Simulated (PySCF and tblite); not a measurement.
Values are calculated unless marked as measured or tabulated.
Barrier and rate of a ring inversion

System: C₄H₆F₂SSe, numbered as in [F:1][CH:2]([F:3])[C@@H:4]1[CH2:5][S:6][CH2:7][Se:8]1.

Motion: inversion of the 5-membered ring (4–5–6–7–8). The path came from a restrained scan, a climbing-image band and a saddle search at GFN2-xTB; energies are PBE0/pcSseg-1 + D3(BJ)//GFN2-xTB, thermal terms GFN2-xTB. Rate constants are transition-state-theory values, counting equivalent paths, without tunnelling. Programs: tblite and PySCF.

```csv
point,symmetry,E(GFN2) kcal/mol,E(DFT) kcal/mol,ZPE change kcal/mol,lowest mode cm⁻¹,dipole D
start (between envelope and twist),C1,0.0,0.0,0.00,63,2.39
saddle (twist),C1,3.4,4.3,-0.12,48i,1.02
end (between envelope and twist),C1,1.1,1.4,-0.03,54,2.10
```

* Electronic barrier: 4.3 kcal/mol
* Barrier with zero-point energy: 4.2 kcal/mol
* ΔH‡ (298 K): 3.7 kcal/mol
* ΔS‡ (298 K, symmetry apart): -3.0 cal/(mol K)
* Paths: 1 equivalent path
* End point: a different minimum
* Mean lifetime of the start against this motion at 298 K: 400 ps
* Cost: 2 min on 1 thread of Arm Neoverse V1, on a host shared with other jobs (rough), peak memory 0.83 GiB, launched as `OMP_NUM_THREADS=1 python ens_run.py task.json out`

```csv
T/K,ΔG‡ kcal/mol,k s⁻¹,ΔG kcal/mol,k back s⁻¹
150,4.3,1.4×10⁶,1.3,1.1×10⁸
200,4.4,5.9×10⁷,1.3,1.5×10⁹
250,4.5,5.7×10⁸,1.3,7.2×10⁹
298,4.6,2.5×10⁹,1.2,2×10¹⁰
350,4.8,7.8×10⁹,1.2,4.5×10¹⁰
400,4.9,1.8×10¹⁰,1.2,8.1×10¹⁰
500,5.1,5.9×10¹⁰,1.2,1.9×10¹¹
```

ΔG and ΔG‡ leave out symmetry numbers and mirror images; rates count paths: 1 out, 1 back.

Spin–orbit effects of heavy atoms on shieldings are missing.
